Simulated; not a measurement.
Correlation energies from several functionals, in hartree. Species: Hf4+ [Xe] 4f14; N [He] 2s2 2p3; Rn [Rn]. Calculated with a radial shooting solver on a logarithmic mesh with Libxc functionals: non-relativistic Kohn-Sham, PBE, spin-polarised, spherical densities, point nucleus. Every spin shell is full or empty, so the densities are truly spherical. Functionals are evaluated on that one density, not self-consistently.

functional     Hf4+         N       Rn
PW92        -7.1723  -0.42616  -8.9914
VWN5        -7.2024  -0.42858  -9.0269
PZ          -7.1766  -0.42060  -9.0018
Wigner      -3.7061  -0.26713  -4.6459
PW91        -4.4735  -0.19689  -5.7063
OP (B88)    -3.6659  -0.19313  -4.5787
TPSS        -4.1586  -0.18346  -5.3212
B95         -5.1871  -0.19051  -6.6063

Timing: 3 timed runs behind this took 0.1 to 0.31 s of wall time each, on one thread (processor not recorded).
